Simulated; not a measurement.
Calculated with an electronic-structure code (gas phase, PBE0-D4/def2-TZVP geometries, no zero-point term in ΔE). CCSD(T)/CBS is the MP2 limit (def2-TZVPP, def2-QZVPP) plus CCSD(T) − MP2 in def2-TZVPP, frozen cores. This one scheme is used for every species. Functionals use def2-TZVPP. HSE06 is defined as in plane-wave codes. One conformer a species, not always the lowest.

`CC(C)(C)C(=O)CC=O` + `N[Si](F)(F)F` → `CC(C)(C)N[Si](F)(F)F` + `O=CCC=O`  (substitution at a C–C bond)

`CC(C)(C)C(=O)CC=O`:

Z-matrix (Å, degrees):
```
C
C 1 1.532
H 1 1.093 2 111.2
H 1 1.093 2 109.3 3 -118.9
H 1 1.092 2 112.6 3 121.4
C 2 1.521 1 110.1 3 58.5
C 2 1.531 1 110.0 3 179.7
C 2 1.523 1 108.4 3 -61.3
H 6 1.093 2 109.8 1 60.6
H 6 1.091 2 111.2 1 -59.5
H 6 1.091 2 111.2 1 -179.3
H 7 1.092 2 112.4 1 56.6
H 7 1.093 2 111.2 1 178.3
H 7 1.093 2 109.3 1 -62.7
O 8 1.205 2 123.0 1 120.3
C 8 1.523 2 118.2 1 -57.4
C 16 1.509 8 109.2 2 112.4
H 16 1.088 8 114.7 2 -10.6
H 16 1.095 8 106.2 2 -132.2
O 17 1.198 16 123.8 8 -127.5
H 17 1.108 16 114.5 8 51.9
```

`N[Si](F)(F)F`:

```xyz
7

N    -0.980   -0.038    0.381
Si    0.562    0.067   -0.258
F     1.607   -0.981    0.291
F     1.170    1.483    0.061
F     0.503   -0.163   -1.814
H    -1.215    0.346    1.280
H    -1.648   -0.715    0.059
```

`CC(C)(C)N[Si](F)(F)F`:

Cartesian coordinates in Å:
```
C -1.444 -0.240 1.008
C -0.073 0.151 0.463
C 0.894 0.407 1.614
C -0.195 1.403 -0.395
N 0.459 -0.943 -0.357
Si 0.552 -1.086 -2.018
F -0.822 -0.893 -2.776
F 1.526 -0.052 -2.707
F 1.082 -2.535 -2.343
H -1.376 -1.150 1.609
H -2.142 -0.426 0.188
H -1.855 0.551 1.640
H 1.010 -0.490 2.229
H 0.527 1.208 2.259
H 1.877 0.689 1.232
H -0.885 1.249 -1.229
H 0.776 1.704 -0.794
H -0.587 2.227 0.204
H 0.673 -1.775 0.173
```

`O=CCC=O`:

```xyz
9

O    -1.143   -0.991    1.346
C    -0.884   -0.902    0.178
C    -0.238    0.321   -0.424
C     1.119    0.564    0.202
O     2.105    0.805   -0.431
H    -1.086   -1.741   -0.518
H    -0.863    1.181   -0.154
H    -0.142    0.262   -1.507
H     1.132    0.501    1.308
```

| level | ΔE (kcal/mol) | difference from CCSD(T)/CBS |
| --- | --- | --- |
| LDA (SPW92) | 13.2 | -0.2 |
| B97M-V | 13.1 | -0.3 |
| r2SCANh-D4 | 13.3 | -0.1 |
| BHLYP-D4 | 11.7 | -1.7 |
| B2PLYP | 12.5 | -0.9 |
| BLYP | 10.7 | -2.7 |
| HSE06 | 12.5 | -0.9 |
| MP2/def2-SVP | 11.6 | -1.8 |
| CCSD/def2-SVP | 9.8 | -3.6 |
| CCSD/def2-TZVPP | 12.8 | -0.6 |
| CCSD(T)/CBS | 13.4 | 0 |

Largest T1 diagnostic among the species: 0.016.

In def2-TZVPP, CCSD(T) changes the Hartree–Fock value by +2.0 kcal/mol (the triples alone add +0.4 kcal/mol) and MP2 changes it by +3.4 kcal/mol. At CCSD(T), def2-SVP lies −3.2 kcal/mol from the extrapolated value and def2-TZVPP −0.1 kcal/mol. Leaving LDA and LC-ωPBE aside and taking each functional with its dispersion term where it has one, the values, not all of them listed here, spread over 2.9 kcal/mol, from BLYP-D4 to PBE-QIDH. LDA lies +1.4 kcal/mol from PBE without D4.

CCSD(T)/CBS has its own doubt, a few kJ/mol and more with outer-core shells, so smaller differences from it don't rank the levels.

Wall-clock times of runs on species here (7 to 21 atoms): LC-wPBE/def2-TZVPP single point (3 runs), 3.2 to 9.5 s each on 2 to 5 threads, plus one NVIDIA H100 GPU for 2 of the runs; PBE0-D4/def2-TZVPP single point (4 runs), 3.5 to 15 s each on 2 to 5 threads, plus one NVIDIA H100 GPU for 2 of the runs; BHLYP-D4/def2-TZVPP single point (4 runs), 5 to 11 s each on 2 to 5 threads, plus one NVIDIA H100 GPU for 2 of the runs; MP2/def2-QZVPP single point (3 runs), 18 to 42 s each on 2 to 5 threads, plus one NVIDIA H100 GPU for 2 of the runs; PBE0-D4/def2-TZVP relaxation (4 runs), 39 s to 2.1 min each on 2 to 5 threads, plus one NVIDIA H100 GPU for 2 of the runs; PBE0-D4/def2-TZVP vibrational analysis (2 runs), 2.8 to 5.7 min each on 2 threads. The processor was AMD EPYC 7R13 (where recorded). Some hosts and some GPUs were shared, and the program was a development build.
